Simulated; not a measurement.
Calculated with an electronic-structure code (gas phase, PBE0-D4/def2-TZVP geometries, no zero-point term in ΔE). CCSD(T)/CBS adds triple-zeta CCSD(T) − MP2 to the extrapolated MP2 energy (def2 sets, frozen cores). Functionals use def2-TZVPP. B3LYP here is the variant with VWN-RPA as its local correlation; programs differ in this. For Ge outer-core shells are correlated without core-valence functions, which leaves a few kJ/mol of doubt a bond. Scalar relativity is left out up to krypton. One conformer a species, not always the lowest.

Reaction (substitution at a C–Ge bond): `C[CH2][Ge][CH2]C` + `CCO` → `CCOCC` + `C[CH2][GeH]`

Task: Is it downhill or uphill in electronic energy at CCSD(T)/CBS, and by how much? (Estimate.)

Result: the program gave: Uphill: ΔE = +0.60 eV.

Task: What do these levels give: r2SCAN-D4, PBE0-D4, BHLYP-D4, PBE, revPBE, PBE0, B3LYP, r2SCAN0, CAM-B3LYP, CCSD/def2-SVP, CCSD(T)/def2-SVP, MP2/def2-QZVPP? (Estimate.)

Result: The calculation gave: r2SCAN-D4 0.52, PBE0-D4 0.54, BHLYP-D4 0.47, PBE 0.50, revPBE 0.50, PBE0 0.50, B3LYP 0.43, r2SCAN0 0.51, CAM-B3LYP 0.40, CCSD/def2-SVP 0.31, CCSD(T)/def2-SVP 0.32, MP2/def2-QZVPP 0.68 eV.

Largest T1 diagnostic among the species: 0.011.

Leaving LDA and LC-ωPBE aside and taking each functional with its dispersion term where it has one, the values, not all of them listed here, spread over 0.15 eV, from B97M-V to PBE-QIDH. In def2-TZVPP, CCSD(T) changes the Hartree–Fock value by +0.26 eV (the triples alone add +0.03 eV) and MP2 changes it by +0.36 eV.

Wall-clock times of runs on species here (9 to 15 atoms): LC-wPBE/def2-TZVPP single point (3 runs), 0.8 to 20 s each on 2 to 4 threads, plus one NVIDIA H100 GPU for one of the runs; PBE0-D4/def2-TZVP vibrational analysis (4 runs), 28 s to 3.3 min each on 2 to 4 threads, plus one NVIDIA H100 GPU for one of the runs. They ran on various AMD EPYC and Intel Xeon processors (where recorded). Some hosts and some GPUs were shared, so the times are rough. The program was a development build.
